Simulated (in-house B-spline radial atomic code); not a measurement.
Rn⁷⁺. Computed with a B-spline radial atomic code. Model: all-electron spherical atom, spin shells full or empty, radial basis limit, no spin-orbit coupling, Breit or QED, empty-state partial waves extrapolated as (l+1/2)^-4, RPA, G0W0 and static COHSEX of the highest shell as one setting changes (uncorrelated shells keep exact exchange).

Empty levels are discrete states of a finite basis, so the steps are uneven.

Without the two-electron picture change, core correlation of heavy ions comes too large.

Given: element Rn; charge 7; filled core Xe; hamiltonian one-electron scalar X2C; mean-field start PBE0; highest l of empty states 9; nuclear rms radius 5.6915 fm; lowest nl shells left uncorrelated 0; highest mean-field shell 6s up; box radius 8.41 bohr.

Shell: 4f 7 7, 5d 5 5, 6s 1 0 (electrons up and down).

```json
{"highest empty level kept (hartree)": "21.33", "RPA correlation energy (hartree)": "-1.9021", "G0W0 level (eV)": "-104.83", "G0W0 minus most complete (meV)": "273", "COHSEX level (eV)": "-106.31", "linearised minus solved G0W0 (meV)": "3.5"}
{"highest empty level kept (hartree)": "42.67", "RPA correlation energy (hartree)": "?", "G0W0 level (eV)": "?", "G0W0 minus most complete (meV)": "?", "COHSEX level (eV)": "?", "linearised minus solved G0W0 (meV)": "?"}
{"highest empty level kept (hartree)": "74.67", "RPA correlation energy (hartree)": "-3.5137", "G0W0 level (eV)": "-105.01", "G0W0 minus most complete (meV)": "89", "COHSEX level (eV)": "-106.72", "linearised minus solved G0W0 (meV)": "3.8"}
{"highest empty level kept (hartree)": "128", "RPA correlation energy (hartree)": "-4.2157", "G0W0 level (eV)": "-105.05", "G0W0 minus most complete (meV)": "51", "COHSEX level (eV)": "-106.81", "linearised minus solved G0W0 (meV)": "3.8"}
{"highest empty level kept (hartree)": "213.33", "RPA correlation energy (hartree)": "-4.705", "G0W0 level (eV)": "-105.06", "G0W0 minus most complete (meV)": "36.7", "COHSEX level (eV)": "-106.85", "linearised minus solved G0W0 (meV)": "3.8"}
{"highest empty level kept (hartree)": "384", "RPA correlation energy (hartree)": "-5.4088", "G0W0 level (eV)": "-105.08", "G0W0 minus most complete (meV)": "20.9", "COHSEX level (eV)": "-106.9", "linearised minus solved G0W0 (meV)": "3.9"}
{"highest empty level kept (hartree)": "640", "RPA correlation energy (hartree)": "-5.9039", "G0W0 level (eV)": "-105.09", "G0W0 minus most complete (meV)": "11.6", "COHSEX level (eV)": "-106.93", "linearised minus solved G0W0 (meV)": "3.9"}
{"highest empty level kept (hartree)": "1280", "RPA correlation energy (hartree)": "-6.3597", "G0W0 level (eV)": "-105.09", "G0W0 minus most complete (meV)": "6.5", "COHSEX level (eV)": "-106.95", "linearised minus solved G0W0 (meV)": "3.9"}
{"highest empty level kept (hartree)": "2560", "RPA correlation energy (hartree)": "-6.7009", "G0W0 level (eV)": "-105.1", "G0W0 minus most complete (meV)": "3.4", "COHSEX level (eV)": "-106.96", "linearised minus solved G0W0 (meV)": "3.9"}
{"highest empty level kept (hartree)": "5333.3", "RPA correlation energy (hartree)": "-6.9041", "G0W0 level (eV)": "-105.1", "G0W0 minus most complete (meV)": "1.6", "COHSEX level (eV)": "-106.96", "linearised minus solved G0W0 (meV)": "3.9"}
{"highest empty level kept (hartree)": "12800", "RPA correlation energy (hartree)": "?", "G0W0 level (eV)": "?", "G0W0 minus most complete (meV)": "?", "COHSEX level (eV)": "?", "linearised minus solved G0W0 (meV)": "?"}
{"highest empty level kept (hartree)": "42667", "RPA correlation energy (hartree)": "-7.1398", "G0W0 level (eV)": "-105.1", "G0W0 minus most complete (meV)": "0", "COHSEX level (eV)": "-106.97", "linearised minus solved G0W0 (meV)": "3.9"}
```

Task: What follows for highest empty level kept = 42.67?

Result: RPA correlation energy -2.6198 hartree; G0W0 level -104.95 eV; G0W0 minus most complete 153 meV; COHSEX level -106.56 eV; linearised minus solved G0W0 3.7 meV.

Task: What follows for highest empty level kept = 12800?

Result: RPA correlation energy -7.0569 hartree; G0W0 level -105.1 eV; G0W0 minus most complete 0.6 meV; COHSEX level -106.96 eV; linearised minus solved G0W0 3.9 meV.

Cost: 12 timed runs behind this took 5 to 9 s of wall time each (median 7.2 s), on one thread of Arm Neoverse N1. The hosts were shared with other jobs, which can slow a run.
